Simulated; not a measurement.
The roentgenium anion Rg0.25-, 111.25 electrons, occupied as [Rn] 5f14 6d9.75 7s1.5 (fractional occupations, a model configuration).

Method: Dirac Kohn-Sham, BLYP, spin-unpolarised, spherical densities, finite nucleus; open shells are shared between the two j in proportion to 2j + 1; Fermi nuclear charge, rms radius 6.05 fm (estimated from 0.836 A^(1/3) + 0.57 fm); computed with a radial shooting solver on a logarithmic mesh with Libxc functionals.

Energy parts (eV):
| part | energy |
|---|---|
| total | -1257145.25 |
| kinetic | 1775898.66 |
| electron-nucleus | -3464680.21 |
| Hartree | 450470.84 |
| exchange-correlation | -18834.53 |

Orbitals (lengths in bohr, moments of r in powers of bohr; <r^-3> diverges for s and p1/2; r(max) is where P^2 peaks):
orbital  occ.  eigenvalue (eV)       <r>  <r^-3>    r(max)      <r^2>  small-component weight
1s1/2       2        -186723.3  0.009997       -  0.005412  0.0001456                2.01e-01
2s1/2       2        -37756.38   0.04099       -   0.03526   0.002070                4.95e-02
2p1/2       2        -36797.30   0.03187       -   0.02311   0.001336                5.02e-02
2p3/2       4        -26496.27   0.04508   71570   0.03495   0.002484                3.81e-02
3s1/2       2        -10078.49    0.1085       -    0.1014    0.01367                1.74e-02
3p1/2       2        -9603.309    0.1003       -   0.09223    0.01193                1.75e-02
3p3/2       4        -7119.152    0.1239   19370    0.1152    0.01790                1.39e-02
3d3/2       4        -6366.320    0.1056    3507   0.08711    0.01311                1.38e-02
3d5/2       6        -5936.756    0.1120    2352   0.09275    0.01463                1.30e-02
4s1/2       2        -2853.641    0.2330       -    0.2246    0.06154                6.76e-03
4p1/2       2        -2620.549    0.2284       -    0.2188    0.05968                6.69e-03
4p3/2       4        -1915.914    0.2715    5651    0.2609    0.08384                5.30e-03
4d3/2       4        -1551.076    0.2630   999.5    0.2469    0.07972                5.07e-03
4d5/2       6        -1436.120    0.2746   646.1    0.2578    0.08662                4.78e-03
4f5/2       6        -956.9572    0.2540   175.2    0.2110    0.07447                4.43e-03
4f7/2       8        -923.2816    0.2593   158.9    0.2156    0.07750                4.31e-03
5s1/2       2        -725.2943    0.4621       -    0.4482     0.2391                2.54e-03
5p1/2       2        -621.5097    0.4698       -    0.4524     0.2483                2.44e-03
5p3/2       4        -421.4787    0.5552    1596    0.5319     0.3461                1.87e-03
5d3/2       4        -269.8064    0.5888   253.8    0.5507     0.3929                1.63e-03
5d5/2       6        -241.3358    0.6147   160.4    0.5734     0.4281                1.52e-03
5f5/2       6         -63.6999    0.7233   31.44    0.6212     0.6101                1.08e-03
5f7/2       8         -57.8737    0.7412   27.95    0.6339     0.6411                1.04e-03
6s1/2       2        -123.0528    0.9541       -    0.8943      1.015                7.36e-04
6p1/2       2         -86.3862     1.022       -    0.9408      1.170                6.41e-04
6p3/2       4         -46.3497     1.265   294.8     1.139      1.797                4.23e-04
6d3/2     3.9          -6.2916     1.767   26.06     1.394      3.689                2.18e-04
6d5/2    5.85          -3.5687     1.965   14.42     1.490      4.651                1.79e-04
7s1/2     1.5          -6.5707     2.618       -     2.167      7.852                9.22e-05

The highest occupied level is 6d5/2 at -3.569 eV. Summed over all electrons, <r^2> = 82.99 bohr^2, which gives a Langevin (diamagnetic) susceptibility term of -65.7 x 10^-6 cm^3/mol.

The calculation behind this needed 0.16 s of wall time on one thread (processor not recorded).
